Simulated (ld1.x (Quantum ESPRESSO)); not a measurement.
## Building the ultrasoft potential for Yb (Wu–Cohen, scalar-relativistic).

Input for ld1.x (Quantum ESPRESSO) 7.5:

```
&input
   title='Yb', zed=70., rel=1, dft='WC', iswitch=3,
   config='[Xe] 4f14 5d0 6s1.75 6p0',
   nld=4, rlderiv=2.90, eminld=-4.0, emaxld=5.0, deld=0.02
 /
 &inputp
   pseudotype=3, tm=.true., lloc=-1, rcloc=1.40,
   nlcc=.false.,
   file_pseudopw='Yb.UPF', file_wfcaegen='ae.wfc', file_wfcncgen='nc.wfc', file_beta='beta', file_chi='chi', file_wfcusgen='us.wfc'
 /
8
6S  1  0   1.75   0.00  2.25  2.50  0.0
6S  1  0   0.00   0.45  2.25  2.50  0.0
5P  2  1   6.00   0.00  2.20  2.50  0.0
6P  3  1   0.00   0.00  2.20  2.50  0.0
5D  3  2   0.00   0.00  2.30  2.65  0.0
5D  3  2   0.00   3.05  2.30  2.65  0.0
4F  4  3  14.00   0.00  0.55  0.60  0.0
4F  4  3   0.00   2.10  0.55  0.60  0.0
 &test
   configts(1)='4f14 5p6 5d0 6s1.75 6p0'
 /
```

Command:

```bash
ld1.x < Yb.in > Yb.out
```

Resulting log (shortened: banner, matrices, multipoles, cross overlaps and the repeated all-electron block are left out):

```
[... start of the log left out ...]

       Warning: n=2, l=1 expected 0 nodes, found 1
       Setting wfc to zero for this iteration
       (This warning will only be printed once per wavefunction)

       Zero norm: self consistency problem; state:  2 (l=  1, j=0.0)
       Zero norm: self consistency problem; state:  4 (l=  0, j=0.0)

       Warning: n=4, l=3 expected 0 nodes, found 1
       Setting wfc to zero for this iteration
       (This warning will only be printed once per wavefunction)

       Zero norm: self consistency problem; state:  1 (l=  3, j=0.0)
       Zero norm: self consistency problem; state:  2 (l=  1, j=0.0)
       Zero norm: self consistency problem; state:  4 (l=  0, j=0.0)
       Zero norm: self consistency problem; state:  2 (l=  1, j=0.0)
       Zero norm: self consistency problem; state:  4 (l=  0, j=0.0)
       Zero norm: self consistency problem; state:  1 (l=  3, j=0.0)
       Zero norm: self consistency problem; state:  2 (l=  1, j=0.0)
       Zero norm: self consistency problem; state:  4 (l=  0, j=0.0)
       Zero norm: self consistency problem; state:  1 (l=  3, j=0.0)
       Zero norm: self consistency problem; state:  2 (l=  1, j=0.0)
       Zero norm: self consistency problem; state:  4 (l=  0, j=0.0)
       Zero norm: self consistency problem; state:  1 (l=  3, j=0.0)
       Zero norm: self consistency problem; state:  2 (l=  1, j=0.0)
       Zero norm: self consistency problem; state:  4 (l=  0, j=0.0)
       Zero norm: self consistency problem; state:  1 (l=  3, j=0.0)
       Zero norm: self consistency problem; state:  2 (l=  1, j=0.0)
       Zero norm: self consistency problem; state:  4 (l=  0, j=0.0)

 %%%%%%%%%%%%%%%%%%%%%%%%%%%%%%%%%%%%%%%%%%%%%%%%%%%%%%%%%%%%%%%%%%%%%%%%%%%%%%
     Error in routine run_pseudo (1):
     Errors in PS-KS equation
 %%%%%%%%%%%%%%%%%%%%%%%%%%%%%%%%%%%%%%%%%%%%%%%%%%%%%%%%%%%%%%%%%%%%%%%%%%%%%%

     stopping ...
```

The run stopped because the pseudo-atom solver did not find the valence states with the expected number of nodes, which is the usual sign of a ghost state.

The run took about 0.98 s on one core of a shared server CPU.
